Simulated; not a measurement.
Consider the ligand exchange at a B–N bond: `B[N]([GeH3])CC` + `[NH2][GeH3]` → `B[NH][GeH3]` + `CC[NH][GeH3]`.

Calculated with an electronic-structure code (gas phase, PBE0-D4/def2-TZVP geometries, no zero-point term in ΔE). CCSD(T)/CBS is the MP2 limit (def2-TZVPP, def2-QZVPP) plus CCSD(T) − MP2 in def2-TZVPP, frozen cores. Functionals use def2-TZVPP. B3LYP here is the variant with VWN-RPA as its local correlation; programs differ in this. HSE06 is defined as in plane-wave codes. For Ge outer-core shells are correlated without core-valence functions, which leaves a few kJ/mol of doubt a bond. Scalar relativity is left out up to krypton. One conformer a species, not always the lowest.

`B[N]([GeH3])CC`:

Cartesian coordinates in Å:
```
B 1.531 1.024 0.736
N 0.587 0.348 -0.027
Ge -0.380 1.237 -1.350
C 0.292 -1.067 0.171
C -1.094 -1.314 0.738
H 2.136 0.427 1.585
H 1.729 2.190 0.536
H -1.773 1.632 -0.830
H -0.539 0.254 -2.524
H 0.416 2.479 -1.754
H 0.398 -1.599 -0.782
H 1.048 -1.471 0.849
H -1.259 -2.383 0.888
H -1.877 -0.951 0.066
H -1.213 -0.806 1.697
```

`[NH2][GeH3]`:

Z-matrix (Å, degrees):
```
Ge
N 1 1.843
H 1 1.536 2 106.9
H 1 1.548 2 114.5 3 -120.5
H 1 1.536 2 106.8 3 119.0
H 2 1.011 1 113.7 3 59.1
H 2 1.011 1 113.6 3 -176.9
```

`B[NH][GeH3]`:

```xyz
9

B     0.535   -1.119   -0.997
N     0.100    0.162   -0.669
Ge   -0.431    0.743    1.009
H     0.587   -1.956   -0.140
H     0.852   -1.365   -2.127
H     0.064    0.851   -1.406
H     0.473    1.908    1.448
H    -0.293   -0.458    1.947
H    -1.887    1.235    0.934
```

`CC[NH][GeH3]`:

```xyz
13

C     0.913   -0.281    1.774
C    -0.185   -0.108    0.744
N     0.363   -0.018   -0.599
Ge   -0.762    0.468   -1.969
H     1.463   -1.211    1.604
H     0.500   -0.320    2.785
H     1.624    0.546    1.717
H    -0.729    0.821    0.948
H    -0.918   -0.923    0.855
H     0.924   -0.831   -0.821
H     0.053    0.406   -3.269
H    -1.240    1.899   -1.675
H    -2.006   -0.448   -2.095
```

```csv
level,ΔE (kcal/mol),difference from CCSD(T)/CBS
PBE-D4,1.8,-0.2
revPBE-D4,2.0,0.0
BLYP-D4,1.7,-0.3
PBE0-D4,1.5,-0.5
B3LYP-D4,1.5,-0.5
HSE06-D4,1.5,-0.5
BHLYP-D4,1.1,-0.9
PBE-QIDH,1.5,-0.5
revPBE,0.1,-1.9
r2SCAN0,1.1,-0.9
HSE06,0.7,-1.3
LC-ωPBE,0.7,-1.3
HF/def2-SVP,-1.9,-3.9
HF/def2-TZVPP,-1.1,-3.1
HF/CBS(def2),-1.2,-3.2
CCSD/CBS(def2),1.5,-0.5
CCSD(T)/CBS,2.0,0
```

Largest T1 diagnostic among the species: 0.013.

In def2-TZVPP, CCSD(T) changes the Hartree–Fock value by +3.3 kcal/mol (the triples alone add +0.5 kcal/mol) and MP2 changes it by +3.6 kcal/mol. The D4 term adds +1.4 kcal/mol with B3LYP and +0.8 kcal/mol with PBE0; it sums over pairs of atoms, weighted by their polarisabilities, and B3LYP, whose exchange is more repulsive, gets the larger term.

CCSD(T)/CBS has its own doubt, a few kJ/mol and more with outer-core shells, so smaller differences from it don't rank the levels.

Wall-clock times of runs on species here (7 to 15 atoms): HSE06-D4/def2-TZVPP single point (2 runs), 1.6 to 3.1 s each on 2 threads; revPBE-D4/def2-TZVPP single point (4 runs), 1.1 to 4.9 s each on 2 threads, plus one NVIDIA H100 GPU for one of the runs; PBE0-D4/def2-TZVPP single point (4 runs), 1.4 to 5.5 s each on 2 threads, plus one NVIDIA H100 GPU for one of the runs; LC-wPBE/def2-TZVPP single point (2 runs), 4 to 6 s each on 2 threads, plus one NVIDIA H100 GPU for one of the runs; CCSD(T)/def2-TZVPP single point (4 runs), 6 to 68 s each on 2 threads, plus one NVIDIA H100 GPU for 2 of the runs; PBE0-D4/def2-TZVP vibrational analysis (4 runs), 38 s to 2.6 min each on 2 threads, plus one NVIDIA H100 GPU for 2 of the runs. The processor was AMD EPYC 7R13 (where recorded). Some hosts and some GPUs were shared, so the times are rough. The program was a development build.
